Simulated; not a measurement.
Reactions of `F[SiH2][SiH2]Cl`.

Calculated with an electronic-structure code (gas phase, PBE0-D4/def2-TZVP geometries, no zero-point term in ΔE). CCSD(T)/CBS adds triple-zeta CCSD(T) − MP2 to the extrapolated MP2 energy (def2 sets, frozen cores). This one scheme is used for every species. Functionals use def2-TZVPP. No spin–orbit coupling; open shells (•) take unrestricted orbitals. Each species was taken in one conformer, which may not be the lowest.

| reaction | CCSD(T)/CBS(def2) (kJ/mol) |
| --- | --- |
| `F[SiH2][SiH2]Cl` + `BO` → `OB[SiH2][SiH2]F` + HCl | 101 |
| `F[SiH2][SiH2]Cl` + CH₃OH → `CO[SiH2]Cl` + `F[SiH3]` | -118 |
| `F[SiH2][SiH2]Cl` + `C#C[SiH2]F` → `F[SiH2]C#C[SiH2]Cl` + `F[SiH3]` | -47 |
| `F[SiH2][SiH2]Cl` + `[NH2][AlH2]` → `F[SiH2][NH][AlH2]` + `[SiH3]Cl` | ? |
| `F[SiH2][SiH2]Cl` + `S[Si](Cl)(Cl)Cl` → `Cl[SiH2]S[Si](Cl)(Cl)Cl` + `F[SiH3]` | -78 |
| `F[SiH2][SiH2]Cl` + `BO` → `BO[SiH2]F` + `[SiH3]Cl` | ? |
| `F[SiH2][SiH2]Cl` + `[SiH3]N[SiH3]` → `F[SiH2]N([SiH3])[SiH3]` + `[SiH3]Cl` | -93 |
| `F[SiH2][SiH2]Cl` + `N[SiH](O)O` → `O[SiH](O)N[SiH2]Cl` + `F[SiH3]` | -85 |
| `F[SiH2][SiH2]Cl` + `C=C[SiH2]O` → `C=C[SiH2]O[SiH2]F` + `[SiH3]Cl` | -145 |
| `F[SiH2][SiH2]Cl` + `[OH]`• → `F[SiH][SiH2]Cl`• + H₂O | ? |

(1) Fill in the missing values. (Estimate.)

Largest T1 diagnostic: 0.014, for `OB[SiH2][SiH2]F`.

Results:

(1) Computed: `F[SiH2][SiH2]Cl` + `[NH2][AlH2]` → `F[SiH2][NH][AlH2]` + `[SiH3]Cl`: -90.5 kJ/mol; `F[SiH2][SiH2]Cl` + `BO` → `BO[SiH2]F` + `[SiH3]Cl`: -114.6 kJ/mol; `F[SiH2][SiH2]Cl` + `[OH]`• → `F[SiH][SiH2]Cl`• + H₂O: -126.4 kJ/mol.

Wall times of runs on species here (2 to 13 atoms): PBE0-D4/def2-TZVPP single point (24 runs), 0.2 to 9 s each on 2 to 4 threads, plus one NVIDIA H100 GPU for 3 of the runs; PBE0-D4/def2-TZVP vibrational analysis (20 runs), 0.8 s to 4.7 min each on 2 to 4 threads, plus one NVIDIA H100 GPU for one of the runs. They ran on various AMD EPYC, Arm Neoverse and Intel Xeon processors (where recorded). Some hosts and some GPUs were shared with other jobs. The program was a development build.
